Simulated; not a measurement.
`[CH3][GeH]([Cl])[C]#N` + H₂ → `[CH3][GeH2][C]#N` + HCl at 500 K and 1 bar (hydrogenolysis of a Ge–Cl bond).

Gas-phase electronic energies from the program, PBE0-D4/def2-TZVP geometries. CCSD(T)/CBS adds triple-zeta CCSD(T) − MP2 to the extrapolated MP2 energy (def2 sets, frozen cores). This one scheme is used for every species. For Ge outer-core shells are correlated without core-valence functions, which leaves a few kJ/mol of doubt a bond. Scalar relativity is left out up to krypton.

| species | CCSD(T)/CBS energy (Eh) | H − E (kJ/mol) | S (J/(mol·K)) |
| --- | --- | --- | --- |
| `[CH3][GeH]([Cl])[C]#N` | -2669.14278 | 189.4 | 422.9 |
| H₂ | -1.17544 | 41.0 | 145.5 |
| `[CH3][GeH2][C]#N` | -2209.91781 | 200.3 | 382.8 |
| HCl | -460.38127 | 32.5 | 201.9 |

H − E and S are ideal-gas, rigid-rotor, harmonic terms from PBE0-D4/def2-TZVP, for one conformer and one mirror image of each species. For small species the MP2-based limit differs from directly extrapolated CCSD(T) by up to some mEh (0.8 for H₂); such offsets cancel only in part. 1 Eh = 2625.50 kJ/mol, R = 8.31446 J/(mol·K).

Problem. By hand: ΔE, ΔH, ΔS and ΔG.

Solution. ΔE = (-2209.91781) + (-460.38127) − (-2669.14278) − (-1.17544) = 0.01914 Eh = 50.3 kJ/mol. Δ(H − E) = 200.3 + 32.5 − 189.4 − 41.0 = 2.4, so ΔH = 52.7 kJ/mol. ΔS = 382.8 + 201.9 − 422.9 − 145.5 = 16.3 J/(mol·K). ΔG = 52.7 − 500 × (16.3)/1000 = 44.6 kJ/mol.

Problem. By hand: the equilibrium constant, and the temperature at which ΔG would vanish if ΔH and ΔS stayed fixed.

Solution. log₁₀ K = −ΔG/(RT ln 10) = -4.7. ΔG = 0 at ΔH/ΔS = 3233 K, far beyond where these terms or the molecules hold.

ΔH outweighs TΔS. A doubt of 5 kJ/mol in ΔE shifts log₁₀ K by 0.5 here. Other conformers and mirror images would add mixing entropy, several J/(mol·K) or more a flexible species. These are equilibria of isolated gas molecules and say nothing of rates. Largest T1 diagnostic: 0.012 (customary marks: 0.02 for closed shells, 0.045 for open ones).

Wall-clock times of runs on species here (2 to 9 atoms): PBE0-D4/def2-TZVP relaxation (4 runs), 0.15 to 23 s each; PBE0-D4/def2-TZVP vibrational analysis (4 runs), 0.15 s to 4.5 min each. They ran on 2 to 4 threads of Arm Neoverse V2 (where recorded). Some hosts were shared, so the times are rough. The program was a development build.
